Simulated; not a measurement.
**A barrier at the coupled-cluster level**

Start structure (SiH3F3, singlet), relaxed at PBE0-D4/def2-TZVP:

```csv
atom,x (Å),y (Å),z (Å)
Si1,-0.3258,-0.5230,-0.6739
H2,1.0593,-0.6625,-1.1514
F3,-1.1406,-1.8240,-1.0590
F4,-0.2899,-0.4609,0.9280
H5,-1.0535,0.6621,-1.1554
H6,0.6333,1.0179,1.6369
F7,1.1172,1.7904,1.4747
```

The step: SiH₂F₂ ([F][SiH2][F]) + HF → SiHF₃ ([F][SiH]([F])[F]) + H₂; bonds formed: Si1–F7, H2–H6; bonds broken: Si1–H2, H6–F7. Basis: def2-TZVPP and def2-QZVPP; cores frozen in the correlated methods. Extrapolation: Hartree–Fock as exp(−7.88 √X), correlation as X^−2.97. Energies below are by CCSD(T) at an estimated basis limit (MP2 extrapolated from triple and quadruple zeta, plus CCSD(T) − MP2 in triple zeta).

Task: What are the electronic barrier and the energy of the step, from the start structure to the end structure? (Judge from chemistry; the value comes from the calculation.)

Result: The calculation gives: Barrier 139.2 kJ/mol; step energy -126.3 kJ/mol (downhill); reverse barrier, their difference, 265.6 kJ/mol. Barrier and step energy count from the start structure, the reverse barrier from the end structure.

The saddle point: One imaginary mode of 1031i cm⁻¹.
```csv
pair,start (Å),saddle (Å),end (Å)
Si1–F7,3.47,1.90,1.57
H2–H6,3.28,0.99,0.75
Si1–H2,1.47,1.66,3.47
H6–F7,0.93,1.18,3.14
```

Zero-point energy (harmonic, PBE0-D4): ZPE is 90.5 kJ/mol at the start and 85.2 kJ/mol at the saddle, so the barrier goes from 139.2 to 134.0 kJ/mol.

T1 diagnostic: at most 0.013. The end structure is not quite a true minimum (one mode of 31i cm⁻¹).

Labels in which every atom is bracketed show which atoms are joined, not bond orders.

For scale, one of the runs: CCSD(T)/def2-TZVPP, 177 basis functions, launched by `dft run in.yaml --threads 2 --pin off --events-out ev --progress --plain --max-ram 4352MiB`. Hardware: 2 CPU threads of an Arm Neoverse V1, shared host. Wall time 61 s; peak host memory 1.7 GiB.
